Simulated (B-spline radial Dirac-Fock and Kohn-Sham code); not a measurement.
**Electron momentum distribution of Am⁺: Compton profiles**

System: Am⁺, configuration [Rn] 5f7 6d1 (not the ground configuration).

The computed values come from a radial B-spline solver: the impulse approximation on configuration-average Dirac-Fock orbitals. pz is in atomic units of momentum; subshell profiles are per electron, for a selection of subshells; open shells are spread over both j values by their weights.

```
  pz  J total  J 3p3/2   J 5p3/2   J 6d3/2   J 6d5/2
   0    10.72   0.0364     0.162     0.573     0.595
0.14    10.68   0.0364     0.162     0.572     0.594
0.19    10.65   0.0364     0.162     0.572     0.594
0.26    10.59   0.0364     0.162     0.568     0.589
0.36    10.43   0.0364     0.162     0.550     0.568
 0.5    10.09   0.0364     0.162     0.487     0.497
0.68    9.446   0.0364     0.161     0.362     0.359
0.94    8.375   0.0364     0.158     0.192     0.181
 1.3    7.095   0.0364     0.150    0.0667    0.0580
 1.8    5.970   0.0364     0.128    0.0139    0.0111
 2.5    4.911   0.0363    0.0852   0.00396   0.00380
 3.4    3.703   0.0360    0.0382   0.00357   0.00335
 4.7    2.604   0.0352    0.0136   0.00154   0.00128
 6.4    1.977   0.0329    0.0119  0.000336  0.000291
 8.9    1.358   0.0270   0.00517  0.000248  0.000231
  12   0.8406   0.0177   0.00139  0.000113  9.32e-05
  17   0.4483  0.00643   0.00107  2.11e-05  1.92e-05
  23   0.2423  0.00200  0.000299  1.80e-05  1.69e-05
  32   0.1130  0.00157  8.82e-05  8.76e-06  7.37e-06
  44  0.04964  0.00107  7.14e-05  2.07e-06  1.56e-06
```

J(0) = 10.72. The 6p3/2 subshell gives the largest part, 16 %.

Mean momentum ⟨p⟩ by subshell (a.u.): 1s1/2 119, 2s1/2 42.1, 2p1/2 54.4, 2p3/2 42.9, 3s1/2 20.7, 3p1/2 24.7, 3p3/2 21.2, 3d3/2 25.5, 3d5/2 24.5, 4s1/2 11.1, 4p1/2 12.5, 4p3/2 11.1, 4d3/2 12.5, 4d5/2 12.1, 4f5/2 13.3, 4f7/2 13.1, 5s1/2 5.61, 5p1/2 6.04, 5p3/2 5.37, 5d3/2 5.46, 5d5/2 5.26, 5f5/2 3.98, 5f7/2 3.85, 6s1/2 2.32, 6p1/2 2.35, 6p3/2 1.95, 6d3/2 1.22, 6d5/2 1.16.
